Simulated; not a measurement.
Reactions of C₂H₆FIn, SMILES `C[CH2][InH][F]`.

Isolated molecules relaxed with PBE0-D4/def2-TZVP; ΔE leaves out vibrations. CCSD(T)/CBS is the MP2 limit (def2-TZVPP, def2-QZVPP) plus CCSD(T) − MP2 in def2-TZVPP, frozen cores. This one scheme is used for every species. Functionals use def2-TZVPP. Elements past krypton have def2 core potentials. For Ge, I, In, Se outer-core shells are correlated without core-valence functions, which leaves a few kJ/mol of doubt a bond. Scalar relativity is left out up to krypton. One conformer a species, not always the lowest.

```
                                                                   reaction  ωB97X-V (kcal/mol)  MP2/CBS(def2) (kcal/mol)  HF/CBS(def2) (kcal/mol)  PBE0-D4 (kcal/mol)  CCSD(T)/CBS(def2) (kcal/mol)
                                 `C[CH2][InH][F]` + H₂ → `[F][InH2]` + `CC`               -11.7                      -6.3                    -18.5               -11.1                          -8.7
                `C[CH2][InH][F]` + `OB(O)CF` → `F[CH2][InH][F]` + `CCB(O)O`                -1.7                       0.0                     -0.9                -1.7                          -0.6
                         `C[CH2][InH][F]` + CH₃NH₂ → `C[NH][InH][F]` + `CC`                -9.1                      -9.2                    -10.1                -7.9                          -9.1
                 `C[CH2][InH][F]` + `B[SiH2]O` → `B[SiH2]OCC` + `[F][InH2]`                11.3                      17.9                      8.2                12.8                          15.2
  `C[CH2][InH][F]` + `OC(=S)[O][GeH3]` → `O[C](=S)[InH][F]` + `CC[O][GeH3]`                17.5                      16.8                     21.0                16.8                          15.6
`C[CH2][InH][F]` + `[F][Al]([F])[I]` → `[F][InH][I]` + `C[CH2][Al]([F])[F]`                -5.3                      -3.0                     -8.0                -5.3                          -3.9
                                     `C[CH2][InH][F]` → `[F][InH2]` + `C=C`                31.3                      34.8                     20.5                33.2                          30.8
                           `C[CH2][InH][F]` + H₂Se → `[F][InH][SeH]` + `CC`               -32.4                     -32.6                    -37.3               -33.2                         -32.2
                    `C[CH2][InH][F]` + `N#COBO` → `N#C[O][InH][F]` + `CCBO`                 9.3                      11.3                      8.1                10.3                          10.6
        `C[CH2][InH][F]` + `F[Si]O[SiH3]` → `[F][InH][F]` + `CC[Si]O[SiH3]`                30.0                      32.8                     30.7                30.0                          31.3
```

Largest T1 diagnostic: 0.019, for `O[C](=S)[InH][F]`.

Wall-clock times of runs on species here (2 to 14 atoms): PBE0-D4/def2-TZVPP single point (26 runs), 0.05 to 5.5 s each on 2 to 4 threads; wB97X-V/def2-TZVPP single point (26 runs), 0.15 to 16 s each on 2 to 4 threads; CCSD(T)/def2-QZVPP single point (6 runs), 0.15 s to 4.8 min each on 2 threads, plus one NVIDIA H100 GPU for 2 of the runs; PBE0-D4/def2-TZVP relaxation (26 runs), 0.15 to 84 s each on 2 to 4 threads; CCSD(T)/def2-TZVPP single point (26 runs), 0.1 s to 5.8 min each on 2 to 4 threads, plus one NVIDIA H100 GPU for 2 of the runs; PBE0-D4/def2-TZVP vibrational analysis (25 runs), 0.15 s to 4.5 min each on 2 to 4 threads. They ran on various AMD EPYC, Arm Neoverse and Intel Xeon processors (where recorded). Some hosts and some GPUs were shared with other jobs. The program was a development build.
